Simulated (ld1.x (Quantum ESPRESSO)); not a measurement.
**Logarithmic derivatives: I, RRKJ**

* Element: I
* Generator: ld1.x (Quantum ESPRESSO) 7.5
* Type: norm-conserving RRKJ (Kleinman–Bylander form)
* Functional: Wu–Cohen
* Relativity: scalar-relativistic
* Frozen core: [Kr]
* Valence charge: 17
* Reference configuration: 4d10 5s2 5p4.5 (charge +0.5)
* Partial waves: 5s (bound): rc 1.80 bohr; 5p (bound): rc 1.45 bohr; 4d (bound): rc 1.00 bohr
* Local potential: all-electron potential smoothed inside 1.20 bohr (lloc = -1)
* Core correction: none
* rho0: 0.01

The phase is arctan(r·u′/u) with u = r·R(r), unwrapped; energies in Ry, scanned from -6 to 5 Ry. A pole is an energy at which the radial function vanishes at the test radius. The pseudo phase is shifted by a multiple of π to meet the all-electron one at the reference energy, and phase errors are pseudo minus all-electron; the curves can meet again beyond the range given. Levels narrower than the energy grid can be missing from the lists of poles.

Task: For each channel, where are the poles, and over which energies does the pseudopotential scatter like the atom?

Result:

| channel | radius (bohr) | reference energy (Ry) | poles, all-electron | poles, pseudo | unbroken range about the reference energy with phases within 0.05 rad | phase error 1 Ry above the reference energy (rad) |
| --- | --- | --- | --- | --- | --- | --- |
| s | 1.96 | -1.60 | 1.92 | 1.67 | below 3.6 | -0.004 |
| p | 1.96 | -0.82 | 3.95 | -2.76, 4.49 | above -2.1 | +0.021 |
| d | 1.96 | -4.03 | -3.83 | -3.83 | the whole range | +0.000 |

Note: ghost states, extra bound levels that the all-electron valence spectrum of the same l lacks: s at -215.5 eV, p at -38.2 eV. A true bound ghost makes a file unfit for plane-wave use.

Phases in the s channel:

| E (Ry) | all-electron | pseudo |
| --- | --- | --- |
| -6.00 | 1.283 | 1.280 |
| -5.74 | 1.270 | 1.267 |
| -5.48 | 1.256 | 1.252 |
| -5.22 | 1.239 | 1.236 |
| -4.96 | 1.220 | 1.217 |
| -4.70 | 1.198 | 1.194 |
| -4.44 | 1.172 | 1.168 |
| -4.18 | 1.140 | 1.136 |
| -3.92 | 1.101 | 1.097 |
| -3.66 | 1.052 | 1.047 |
| -3.40 | 0.989 | 0.983 |
| -3.14 | 0.904 | 0.898 |
| -2.88 | 0.787 | 0.781 |
| -2.62 | 0.621 | 0.615 |
| -2.36 | 0.382 | 0.377 |
| -2.10 | 0.058 | 0.056 |
| -1.84 | -0.310 | -0.311 |
| -1.58 | -0.639 | -0.639 |
| -1.32 | -0.884 | -0.885 |
| -1.06 | -1.056 | -1.057 |
| -0.80 | -1.176 | -1.178 |
| -0.54 | -1.263 | -1.267 |
| -0.28 | -1.328 | -1.333 |
| -0.02 | -1.379 | -1.385 |
| 0.24 | -1.420 | -1.427 |
| 0.50 | -1.454 | -1.462 |
| 0.76 | -1.482 | -1.492 |
| 1.02 | -1.506 | -1.518 |
| 1.28 | -1.528 | -1.540 |
| 1.54 | -1.546 | -1.561 |
| 1.80 | -1.563 | -1.580 |
| 2.06 | -1.579 | -1.599 |
| 2.32 | -1.594 | -1.616 |
| 2.58 | -1.607 | -1.633 |
| 2.84 | -1.620 | -1.651 |
| 3.10 | -1.633 | -1.669 |
| 3.36 | -1.645 | -1.687 |
| 3.62 | -1.657 | -1.708 |
| 3.88 | -1.669 | -1.730 |
| 4.14 | -1.682 | -1.756 |
| 4.40 | -1.694 | -1.787 |
| 4.66 | -1.708 | -1.825 |
| 4.92 | -1.721 | -1.874 |

Run time: the calculation behind this took 1.2 s of wall time on one thread (processor not recorded).
